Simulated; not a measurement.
Relaxation of C3H7ClSi (12 atoms, charge 0, multiplicity 1), to a largest force component of 0.02 eV/Å in at most 40 steps.

All numbers below come from an electronic-structure code, RKS r2SCAN/6-31G.

```xyz
12
Properties=species:S:1:pos:R:3
C -1.275 -0.652 0.447
C -0.225 0.380 0.291
Si 1.506 -0.249 0.050
C 0.463 0.662 -1.043
Cl 0.786 2.285 -1.496
H -1.333 -1.014 1.444
H -1.227 -1.431 -0.278
H -2.248 -0.094 0.267
H -0.295 1.207 1.051
H 2.386 0.466 1.076
H 1.487 -1.734 0.116
H 0.052 0.119 -1.889
```

**Question.** Where does it end, and by what steps?

**Answer.** It converged. Limits of this set-up: no polarisation functions. After 7 steps the energy has fallen by 1.011 eV; H11 moved furthest, 0.42 Å.

```tsv
step	energy less start (eV)	largest force component (eV/Å)	accepted
0	0.0000	3.461	yes
1	-0.7664	1.632	yes
2	-0.9859	0.439	yes
3	-1.0026	0.151	yes
4	-0.9465	0.426	no
5	-1.0103	0.044	yes
6	-1.0107	0.028	yes
7	-1.0107	0.014	yes
```

```xyz
12
Properties=species:S:1:pos:R:3
C -1.443 -0.585 0.428
C -0.222 0.316 0.386
Si 1.605 -0.310 0.241
C 0.431 0.592 -0.963
Cl 0.696 2.376 -1.438
H -1.647 -0.914 1.453
H -1.302 -1.482 -0.188
H -2.329 -0.053 0.053
H -0.291 1.199 1.024
H 2.676 0.495 0.892
H 1.880 -1.755 -0.029
H 0.023 0.066 -1.825
```

Whether the end is a true minimum wasn't checked by a vibrational analysis.

Run time: 54 s on 2 threads of Arm Neoverse N1 (shared host), peak memory 0.17 GiB.
